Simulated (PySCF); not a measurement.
A side-by-side comparison of computed properties.

First species: C₆H₁₂P₂.
Geometry (GFN2-xTB, Å), atoms numbered from 1 in this order:
```
atom  x, y, z in Å
C1     3.2514   -0.6896    0.4408
C2     1.8802   -0.2330    0.4310
C3     0.7293    0.1201    0.3682
P4    -0.9213    0.7416    0.4219
C5    -1.7986   -0.8495   -0.0136
C6    -1.7537   -1.8337    1.1466
C7    -0.9407    1.4860   -1.2953
P8     0.0105    3.0775   -1.4092
H9     3.6834   -0.5530    1.4323
H10    3.8358   -0.1193   -0.2815
H11    3.2975   -1.7463    0.1764
H12   -1.3350   -1.2867   -0.9030
H13   -2.8357   -0.5974   -0.2553
H14   -2.2548   -2.7626    0.8805
H15   -2.2435   -1.4165    2.0241
H16   -0.7215   -2.0596    1.4086
H17   -0.5354    0.7839   -2.0320
H18   -1.9786    1.7040   -1.5709
H19   -0.5127    3.6309   -0.2410
H20    1.1383    2.6139   -0.7316
```

Second species: C₇H₉NS.
SMILES: `CNC1=CC=CC=C1S`

Levels: PBE0/pcSseg-1 for dipole moment, HOMO energy, LUMO energy and HOMO–LUMO gap; GFN2-xTB for rotational constant A and rotational constant C. Geometries: GFN2-xTB. All species are isolated and taken at one optimised geometry, non-relativistic unless stated. Electronic properties by PySCF.

Dipoles, sizes and rotational constants follow the conformer. The torsions of the flexible species, by atom-mapped SMILES:
- `[CH3:1][C:2]#[C:3][P:4]([CH2:5][CH3:6])[CH2:7][PH2:8]`: C3–P4–C5–C6 72°, C3–P4–C7–P8 -76°, H–P8–C7–P4 -45°, H–P8–C7–P4 47°
- `[CH3:1][NH:2][c:3]1[cH:4][cH:5][cH:6][cH:7][c:8]1[SH:9]`: C1–N2–C3–C4 17°, H–S9–C8–C7 -6°

Values for the first species:

* Dipole moment: 2.11 D
* HOMO energy: -6.61 eV
* LUMO energy: 0.05 eV
* HOMO–LUMO gap: 6.66 eV
* Rotational constant A: 1.320 GHz
* Rotational constant C: 0.613 GHz

(1) Estimate the same properties for the second species, and the change in each.

Answers

(1) 
```json
{"property": "dipole moment", "first": "2.11 D", "second": "1.04 D", "second less first": "-1.07 D"}
{"property": "HOMO energy", "first": "-6.61 eV", "second": "-5.64 eV", "second less first": "+0.97 eV"}
{"property": "LUMO energy", "first": "0.05 eV", "second": "-0.08 eV", "second less first": "-0.13 eV"}
{"property": "HOMO–LUMO gap", "first": "6.66 eV", "second": "5.56 eV", "second less first": "-1.10 eV"}
{"property": "rotational constant A", "first": "1.320 GHz", "second": "1.574 GHz", "second less first": "+0.254 GHz"}
{"property": "rotational constant C", "first": "0.613 GHz", "second": "0.777 GHz", "second less first": "+0.164 GHz"}
```

On the first: The dipole matches unit charges of opposite sign 0.44 Å apart (1 e·Å = 4.8032 D).

On the second: The dipole equals about 3.5 × 10⁻³⁰ C·m (1 D = 3.33564 × 10⁻³⁰ C·m). A dipole of 1.04 D is allowed in C1, and pure rotational transitions are dipole-allowed.

Run times: of two timed runs behind this (PBE0/pcSseg-1 NMR shielding; inputs of 18 to 20 atoms), the shorter took 38 s of wall time and the longer 48 s, on one thread of Arm Neoverse V1 or Intel Xeon Platinum 8488C. The hosts were shared with other jobs.
